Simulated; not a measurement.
Reactions of `[SiH3][N]([SiH3])[GeH3]`.

Isolated molecules relaxed with PBE0-D4/def2-TZVP; ΔE leaves out vibrations. CCSD(T)/CBS adds triple-zeta CCSD(T) − MP2 to the extrapolated MP2 energy (def2 sets, frozen cores). This one scheme is used for every species. Elements past krypton have def2 core potentials. For Ge, In, Sc outer-core shells are correlated without core-valence functions, which leaves a few kJ/mol of doubt a bond. Scalar relativity is left out up to krypton. Each species was taken in one conformer, which may not be the lowest.

```csv
reaction,HF/CBS(def2) (kcal/mol),CCSD/CBS(def2) (kcal/mol)
`[SiH3][N]([SiH3])[GeH3]` + `CCF` → `FCC[SiH3]` + `[SiH3][NH][GeH3]`,17.5,17.1
`[SiH3][N]([SiH3])[GeH3]` + `[SiH3]S[SiH2]S` → `[SiH3]S[SiH2]S[SiH3]` + `[SiH3][NH][GeH3]`,-0.5,-2.0
`[SiH3][N]([SiH3])[GeH3]` + H–F → `[F][GeH3]` + `[SiH3]N[SiH3]`,-16.7,-8.7
`[SiH3][N]([SiH3])[GeH3]` + `N[SiH](O)F` → `O[SiH](F)[NH][GeH3]` + `[SiH3]N[SiH3]`,-0.8,1.3
`[SiH3][N]([SiH3])[GeH3]` + `[OH][GeH2][SiH3]` → `[OH][GeH]([SiH3])[SiH3]` + `[SiH3][NH][GeH3]`,12.0,10.0
`[SiH3][N]([SiH3])[GeH3]` + `[OH][Sc]([F])[Cl]` → `[F][Sc]([Cl])[O][SiH3]` + `[SiH3][NH][GeH3]`,-17.1,-12.6
`[SiH3][N]([SiH3])[GeH3]` + `[CH2]1[NH][AlH]1` → `[SiH3][N]1[CH2][AlH]1` + `[SiH3][NH][GeH3]`,-5.5,-2.7
`[SiH3][N]([SiH3])[GeH3]` + `[NH2][In]([OH])[SH]` → `[NH2][In]([SH])[O][SiH3]` + `[SiH3][NH][GeH3]`,-16.6,-12.0
`[SiH3][N]([SiH3])[GeH3]` + `[OH][Al]([OH])[SH]` → `[OH][Al]([SH])[O][SiH3]` + `[SiH3][NH][GeH3]`,-18.7,-12.8
`[SiH3][N]([SiH3])[GeH3]` + `NC=O` → `NC(=O)[SiH3]` + `[SiH3][NH][GeH3]`,20.0,19.0
```

Question: Give the CCSD(T)/CBS values in the same order. (Estimate.)

Answer: the program gave: 17.2, -2.3, -7.7, 1.6, 10.0, -11.9, -2.3, -11.2, -11.9, 18.8 kcal/mol.

Largest T1 diagnostic: 0.016, for `NC(=O)[SiH3]`.

Wall times of runs on species here (2 to 13 atoms): PBE0-D4/def2-TZVP relaxation (23 runs), 0.76 s to 2.6 min each on 2 to 4 threads, plus one NVIDIA H100 GPU for 4 of the runs; PBE0-D4/def2-TZVP vibrational analysis (19 runs), 1.2 s to 4 min each on 2 to 4 threads, plus one NVIDIA H100 GPU for 2 of the runs. They ran on various AMD EPYC, Arm Neoverse and Intel Xeon processors (where recorded). Some hosts and some GPUs were shared with other jobs. The program was a development build.
